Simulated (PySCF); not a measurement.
ClCrO2, charge +2, quartet, geometry from GFN2-xTB of the parent state (such geometries of metal compounds can be far from the true shape) (the multiplicity is a formal guess).

PySCF was given this input:
```python
from pyscf import gto, scf, dft

mol = gto.M(
    atom='''
Cr    0.305513   -0.017344    0.394400
O     1.498973   -0.688490   -0.324764
O    -0.542848   -0.992678    1.243510
Cl   -0.881254    0.815624   -0.989151
''',
    basis='3-21g',
    charge=2,
    spin=3,
    verbose=4,
)

mf = dft.UKS(mol)
mf.xc = 'r2scan'
mf.kernel()
```

What does this run give for the nuclear repulsion energy, number of basis functions?


- nuclear repulsion energy: 301.9355 Eh
- number of basis functions: 58

Neither value depends on the state on which the SCF converges: the nuclear repulsion follows from the nuclear charges and the geometry, the number of basis functions from the elements and the basis set.

Roughly what does it cost on one core?

roughly 22 core-seconds.
